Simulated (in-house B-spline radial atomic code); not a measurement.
## Cm IV (Cm3+): [Ar] (3d3/2)4 (3d5/2)5 4s2 4p6 4d10 4f14 5s2 5p6 5d10 5f8 6s2 6p6 (with a hole in an inner shell)

Computed with an all-electron radial atomic-structure program (B-spline basis): Dirac-Kohn-Sham B3LYP, spherical fractional occupations, Fermi nucleus of rms radius 5.81532 fm.

Screening seen three ways: the hydrogenic charge with the same mean radius, Z_r = [3n² - l(l+1)]/(2<r>), the one with the same energy, Z_e = n√(-2ε), and Slater's rules. Values are occupation-weighted means over j. An effective charge above Z reflects the relativistic contraction of the inner shells.

| shell | electrons | ε (eV) | <r> (bohr) | Z_r | Z_e | Slater |
| --- | --- | --- | --- | --- | --- | --- |
| 1s | 2 | -128680 | 0.01281 | 117.10 | 97.25 | 95.70 |
| 2s | 2 | -24589 | 0.05289 | 113.45 | 85.02 | 91.85 |
| 2p | 6 | -20611 | 0.04972 | 100.56 | 77.84 | 91.85 |
| 3s | 2 | -6380.6 | 0.1376 | 98.13 | 64.97 | 84.75 |
| 3p | 6 | -5262.6 | 0.1416 | 88.28 | 59.00 | 84.75 |
| 3d | 9 | -4176.8 | 0.1303 | 80.60 | 52.56 | 75.20 |
| 4s | 2 | -1709.3 | 0.2968 | 80.87 | 44.83 | 69.10 |
| 4p | 6 | -1335.3 | 0.3185 | 72.22 | 39.63 | 69.10 |
| 4d | 10 | -925.87 | 0.3312 | 63.40 | 33.00 | 57.85 |
| 4f | 14 | -530.75 | 0.3215 | 56.00 | 24.98 | 46.45 |
| 5s | 2 | -413.14 | 0.6082 | 61.66 | 27.55 | 39.35 |
| 5p | 6 | -291.5 | 0.6798 | 53.69 | 23.14 | 39.35 |
| 5d | 10 | -153.77 | 0.7919 | 43.57 | 16.81 | 25.85 |
| 6s | 2 | -83.128 | 1.334 | 40.49 | 14.83 | 12.45 |
| 6p | 6 | -52.845 | 1.625 | 32.62 | 11.82 | 12.45 |
| 5f | 8 | -32.417 | 1.158 | 27.20 | 7.72 | 16.55 |

The least bound orbital is 5f7/2 at -31.72 eV, while the most diffuse is 6p3/2 (<r> = 1.701 bohr against 1.172 bohr): energy order and size order differ. The part-filled 3d shell lies below the filled 6p shell in orbital energy.

For the 1s electron the small component carries 14.1 % of the norm, the zero-frequency Breit interaction raises the level by 594.6 eV, self-energy by 417.6 eV, and vacuum polarisation lowers it by 111.1 eV.

Caution: exact exchange at fractional occupations of open shells leaves self-interaction of up to several eV.

The calculation behind this needed 2 s of wall time on one thread (processor not recorded).
